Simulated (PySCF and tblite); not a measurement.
The numbers below are computed, except where a source is named.
C12H10, numbered as in [CH2:1]=[CH:2][c:3]1[cH:4][cH:5][c:6]2[c:7]([cH:8]1)[CH:9]=[CH:10][C:11]2=[CH2:12].

Search: ETKDG and KDG, MMFF94s, GFN2-xTB, 60 starts; geometries at GFN2-xTB. Free energies are PBE0-D3(BJ)/6-31G* single points with GFN2-xTB rigid-rotor and vibrational terms (modes under about 100 cm⁻¹ blended into free rotors). Symmetry numbers and mirror images are counted. Conformers within 3 kcal/mol (GFN2-xTB free energy) were kept, 10 at most. GIAO shieldings: PBE0/6-31G*. Shifts are against TMS (¹H), TMS (¹³C) at the same level. (PySCF 2.14, tblite 0.8.)

Torsions listed: C1–C2–C3–C4. The 5-ring runs over atoms 6–7–9–10–11.

```json
{"conformer": "1", "shape": "5-ring flat; 179°", "symmetry": "Cs", "E(GFN2) kcal/mol": "0.00", "E(DFT) kcal/mol": "0.00"}
{"conformer": "2", "shape": "5-ring flat; 3°", "symmetry": "Cs", "E(GFN2) kcal/mol": "0.08", "E(DFT) kcal/mol": "0.19"}
```

(1) How much do the weights at 298.15 K and the averaged shift of H4 depend on how the conformers are weighted?

Results:

(1) 
| weighting | 1 (%) | 2 (%) | δ (ppm) | rms dipole (D) |
| --- | --- | --- | --- | --- |
| DFT energy with thermal terms, symmetry and mirror images (full scheme) | 55 | 45 | 7.22 | 0.68 |
| DFT energy with symmetry and mirror images | 58 | 42 | 7.20 | 0.68 |
| bare DFT energy | 58 | 42 | 7.20 | 0.68 |
| GFN2-xTB energy with symmetry and mirror images | 53 | 47 | 7.23 | 0.68 |
| GFN2-xTB free energy | 50 | 50 | 7.26 | 0.68 |
| leading conformer alone | 100 | 0 | 6.88 | 0.68 |
| equal weights | 50 | 50 | 7.26 | 0.68 |
| full scheme, search stopped after three starts | 100 | 0 | 6.88 | 0.68 |

The largest departure from the full scheme, 0.35 ppm, comes with: leading conformer alone.

Cost: the calculation behind this (22 atoms in its input) took 5 min (wall time) on one thread of Intel Xeon at 2.5 GHz. The host was shared with other jobs, which can slow a run.
